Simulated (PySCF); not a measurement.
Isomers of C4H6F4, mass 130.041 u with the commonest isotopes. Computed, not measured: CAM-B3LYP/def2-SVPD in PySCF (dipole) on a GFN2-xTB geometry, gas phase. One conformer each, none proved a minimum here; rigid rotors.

Question: Order these by dipole moment, largest first.
A. `[CH3:1][CH:2]([CH:3]([F:4])[F:5])[CH:6]([F:7])[F:8]` with C1–C2–C3–F4 -60°, C1–C2–C6–F7 180°
B. `[F:1][CH2:2][C@@H:3]([F:4])[C@H:5]([F:6])[CH2:7][F:8]` with F1–C2–C3–F4 -83°, C2–C3–C5–F6 171°, C3–C5–C7–F8 38°
C. `[CH3:1][C@@H:2]([F:3])[C:4]([F:5])([F:6])[CH2:7][F:8]` with C1–C2–C4–F5 -51°, C2–C4–C7–F8 -51°
D. `CC(C)(F)C(F)(F)F`
E. `[F:1][CH2:2][C@@H:3]([F:4])[C@@H:5]([F:6])[CH2:7][F:8]` with F1–C2–C3–F4 -70°, C2–C3–C5–F6 59°, C3–C5–C7–F8 -50°
F. `[CH3:1][C@H:2]([CH2:3][F:4])[C:5]([F:6])([F:7])[F:8]` with C1–C2–C3–F4 67°
G. `[F:1][CH2:2][CH2:3][CH2:4][C:5]([F:6])([F:7])[F:8]` with F1–C2–C3–C4 -64°, C2–C3–C4–C5 -81°
H. `[F:1][CH2:2][CH2:3][C@@H:4]([F:5])[CH:6]([F:7])[F:8]` with F1–C2–C3–C4 -71°, C2–C3–C4–F5 -54°, C3–C4–C6–F7 169°
I. `[CH3:1][C@:2]([F:3])([CH2:4][F:5])[CH:6]([F:7])[F:8]` with C1–C2–C4–F5 -170°, C1–C2–C6–F7 68°

Answer: H (2.98 D), D (2.75 D), I (2.38 D), G (2.12 D), B (1.84 D), F (0.88 D), A (0.72 D), C (0.51 D), E (0.00 D).

Question: Order these by rotational constant A, smallest first.
A. `[CH3:1][C@@H:2]([F:3])[C:4]([F:5])([F:6])[CH2:7][F:8]` with C1–C2–C4–F5 -51°, C2–C4–C7–F8 -51°
B. `[F:1][CH2:2][C@@H:3]([F:4])[C@H:5]([F:6])[CH2:7][F:8]` with F1–C2–C3–F4 -83°, C2–C3–C5–F6 171°, C3–C5–C7–F8 38°
C. `[F:1][CH2:2][CH2:3][CH2:4][C:5]([F:6])([F:7])[F:8]` with F1–C2–C3–C4 -64°, C2–C3–C4–C5 -81°
D. `C(F)(F)(C(C)(F)C)F`
E. `[CH3:1][CH:2]([CH:3]([F:4])[F:5])[CH:6]([F:7])[F:8]` with C1–C2–C3–F4 -60°, C1–C2–C6–F7 180°

Answer: B (2240 MHz), A (2478 MHz), D (2616 MHz), E (3153 MHz), C (3785 MHz).

Question: Order these by rotational constant C, largest first.
A. `[F:1][CH2:2][C@@H:3]([F:4])[C@H:5]([F:6])[CH2:7][F:8]` with F1–C2–C3–F4 -83°, C2–C3–C5–F6 171°, C3–C5–C7–F8 38°
B. `CC(C)(F)C(F)(F)F`
C. `[F:1][CH2:2][C@@H:3]([F:4])[C@@H:5]([F:6])[CH2:7][F:8]` with F1–C2–C3–F4 -70°, C2–C3–C5–F6 59°, C3–C5–C7–F8 -50°
D. `[CH3:1][C@@H:2]([F:3])[C:4]([F:5])([F:6])[CH2:7][F:8]` with C1–C2–C4–F5 -51°, C2–C4–C7–F8 -51°
E. `[CH3:1][CH:2]([CH:3]([F:4])[F:5])[CH:6]([F:7])[F:8]` with C1–C2–C3–F4 -60°, C1–C2–C6–F7 180°

Answer: B (1777 MHz), D (1421 MHz), A (1221 MHz), E (1146 MHz), C (1102 MHz).

```
                SMILES  point group  Ia (u·Å²)  Ib (u·Å²)  Ic (u·Å²)      κ  μa (D)  μb (D)  μc (D)
      CC(C)(F)C(F)(F)F           Cs     193.18     279.72     284.44  -0.93    1.88    0.00    2.00
 FC[C@@H](F)[C@H](F)CF           C2     225.61     284.62     413.74   0.09    0.00    1.84    0.00
     FCC[C@@H](F)C(F)F           C1     190.02     327.31     421.01  -0.53    2.22    1.21    1.58
        CC(C(F)F)C(F)F           C1     160.31     374.63     440.85  -0.80    0.01    0.72    0.02
   C[C@@H](F)C(F)(F)CF           C1     203.93     286.66     355.56  -0.35    0.45    0.18    0.16
FC[C@@H](F)[C@@H](F)CF           Ci     161.10     370.63     458.57  -0.74    0.00    0.00    0.00
          FCCCC(F)(F)F           C1     133.52     448.98     465.12  -0.97    1.02    1.81    0.38
    C[C@H](CF)C(F)(F)F           C1     158.28     364.89     421.27  -0.81    0.58    0.66    0.04
     C[C@](F)(CF)C(F)F           C1     206.85     286.00     352.55  -0.34    0.79    0.80    2.10
```

Run times: 9 timed runs behind this (TDDFT CAM-B3LYP/def2-SVPD; inputs of 14 atoms) needed 55 s to 2 min of wall time each (median 1.7 min), on one thread of Arm Neoverse N1 or Arm Neoverse V2. The hosts were shared, so the times are rough.
